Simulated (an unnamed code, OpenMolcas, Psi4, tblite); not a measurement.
# C3H2F4 (SMILES C=C(F)C(F)(F)F): the dipole moment, rung by rung

The species is C3H2F4 (9 atoms), meant as a singlet with charge 0. As SMILES, `C=C(F)C(F)(F)F`. Geometry: relaxed at PBE0-D4/def2-TZVP.

Quantity: the dipole moment, in D. The values are calculated.

```
                          level             kind     program  value (D)   CPU time
                      IPEA1-xTB   semi-empirical      tblite       3.21          —
                    HF/def2-SVP     Hartree–Fock     unnamed       2.56      8.6 s
                 SVWN5/def2-SVP              LDA  OpenMolcas       1.78          —
BP86/def2-SVP (density fitting)              GGA        Psi4       1.72          —
                r2SCAN/def2-SVP         meta-GGA  OpenMolcas       1.89          —
                 BHLYP/def2-SVP    global hybrid  OpenMolcas       2.24          —
                M06-2X/def2-SVP  hybrid meta-GGA  OpenMolcas       2.14          —
```

The values span 1.72 to 3.21 D. Magnitudes only. CPU times are rough (shared hosts).

Wall time with 9 atoms in the input: unnamed code, 8.7 s, on one thread. Each time covers all that its run computed. The machines were shared, so the times are rough. The unnamed code was a development build.
